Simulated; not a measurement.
Fm II, configuration [Hg] 5f12 6p5 7s1 6d1 (not the ground configuration).

Method: Dirac Kohn-Sham, PBE, spin-unpolarised, spherical densities, finite nucleus; open shells are shared between the two j in proportion to 2j + 1; Fermi nuclear charge, rms radius 5.89 fm (estimated from 0.836 A^(1/3) + 0.57 fm); computed with a radial shooting solver on a logarithmic mesh with Libxc functionals.

Energy parts (hartree):
| part | energy |
|---|---|
| total | -34879.8869 |
| kinetic | 44888.8897 |
| electron-nucleus | -92032.7525 |
| Hartree | 12824.5378 |
| exchange-correlation | -560.5619 |

Orbitals (lengths in bohr, moments of r in powers of bohr):
| orbital | occ. | eigenvalue (hartree) | <1/r> | small-component weight |
|---|---|---|---|---|
| 1s1/2 | 2 | -5223.817 | 143.4 | 1.55e-01 |
| 2s1/2 | 2 | -1008.243 | 37.02 | 3.72e-02 |
| 2p1/2 | 2 | -976.6435 | 37.10 | 3.75e-02 |
| 2p3/2 | 4 | -761.7978 | 25.12 | 3.05e-02 |
| 3s1/2 | 2 | -261.3095 | 13.32 | 1.29e-02 |
| 3p1/2 | 2 | -246.4996 | 13.26 | 1.29e-02 |
| 3p3/2 | 4 | -195.9256 | 10.07 | 1.09e-02 |
| 3d3/2 | 4 | -172.5725 | 9.977 | 1.07e-02 |
| 3d5/2 | 6 | -162.8540 | 9.396 | 1.03e-02 |
| 4s1/2 | 2 | -69.89184 | 5.717 | 4.85e-03 |
| 4p1/2 | 2 | -62.97016 | 5.613 | 4.75e-03 |
| 4p3/2 | 4 | -49.24228 | 4.524 | 3.95e-03 |
| 4d3/2 | 4 | -38.30108 | 4.352 | 3.74e-03 |
| 4d5/2 | 6 | -35.86348 | 4.147 | 3.55e-03 |
| 4f5/2 | 6 | -21.44539 | 3.908 | 3.21e-03 |
| 4f7/2 | 8 | -20.76841 | 3.832 | 3.13e-03 |
| 5s1/2 | 2 | -16.29017 | 2.595 | 1.68e-03 |
| 5p1/2 | 2 | -13.42471 | 2.484 | 1.58e-03 |
| 5p3/2 | 4 | -9.87353 | 2.066 | 1.28e-03 |
| 5d3/2 | 4 | -5.67562 | 1.847 | 1.06e-03 |
| 5d5/2 | 6 | -5.15068 | 1.764 | 9.91e-04 |
| 6s1/2 | 2 | -2.54607 | 1.079 | 4.07e-04 |
| 6p1/2 | 1.66667 | -1.69002 | 0.9579 | 3.26e-04 |
| 6p3/2 | 3.33333 | -1.13839 | 0.7750 | 2.25e-04 |
| 5f5/2 | 5.14286 | -0.58111 | 1.242 | 5.29e-04 |
| 5f7/2 | 6.85714 | -0.50771 | 1.201 | 5.00e-04 |
| 7s1/2 | 1 | -0.38430 | 0.3717 | 5.22e-05 |
| 6d3/2 | 0.4 | -0.29461 | 0.4776 | 8.13e-05 |
| 6d5/2 | 0.6 | -0.26712 | 0.4442 | 6.97e-05 |
| 7p1/2 | 0 | -0.24283 | 0.2965 | 3.27e-05 |
| 7p3/2 | 0 | -0.19578 | 0.2516 | 2.47e-05 |

The highest occupied level is 6d5/2 at -7.269 eV. Summed over all electrons, <r^2> = 71.32 bohr^2, which gives a Langevin (diamagnetic) susceptibility term of -56.5 x 10^-6 cm^3/mol. The electron density at the nucleus is 1.218e+07 e/bohr^3. The density falls to 0.001 e/bohr^3 at r = 4.55 bohr.

Cost: the run behind this took 0.29 s (wall time) on one thread (processor not recorded).
